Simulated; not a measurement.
Ideal-gas functions of BBrH4Si (`B[SiH2]Br`) at 600 K and 1 bar, from a frequency run at PBE0-D4/def2-TZVP.

Molar mass 122.83 g/mol, point group Cs (symmetry number 1), electronic degeneracy 1, moments of inertia 31.288, 203.013, 228.438 u Å². Harmonic wavenumbers (cm⁻¹, unscaled): 89, 153, 358, 404, 584, 659, 676, 831, 907, 924, 1161, 2209, 2215, 2592, 2689.

Use S(trans) = R[1.5 ln M + 2.5 ln T − 1.1517]; rotational temperatures θ = 24.2544 K / I; S(rot) = R[ln(√π/σ · √(T³/θAθBθC)) + 1.5]; for each mode x = 1.438777 ν̃/T, S = R[x/(eˣ − 1) − ln(1 − e⁻ˣ)] and H = RT x/(eˣ − 1); 1 cm⁻¹ = 0.0119627 kJ/mol; R = 8.31446 J/(mol·K).

Problem. By hand: the entropy, in J/(mol·K).

Solution. Translation 183.4. Rotation: θ = 0.7752, 0.1195, 0.1062 K, giving 116.2. Vibration, mode by mode: 21.17, 16.70, 9.83, 8.90, 6.16, 5.32, 5.15, 3.83, 3.32, 3.22, 2.05, 0.26, 0.26, 0.12, 0.10, in all 86.4. Electronic 0.0. Sum 386.0 J/(mol·K).

Problem. By hand: H − E and G − E in kJ/mol, counted from the electronic energy.

Solution. Zero-point energy ½ × 16451 × 0.0119627 = 98.4; thermal vibration 26.6; translation, rotation and pV give 4 RT = 20.0. H − E = 145.0 kJ/mol, and G − E = 145.0 − 600 × 386.0/1000 = -86.6 kJ/mol.

Vibration gives 22 % of the entropy, 21.2 J/(mol·K) of it from the mode under 150 cm⁻¹: soft modes count most, and the harmonic formula is weakest for them.

Wall-clock times of runs on this molecule (7 atoms): PBE0-D4/def2-TZVP relaxation, 18 s; PBE0-D4/def2-TZVP vibrational analysis, 86 s. They ran on 2 threads of Arm Neoverse V2. The hosts were shared, and the program was a development build.
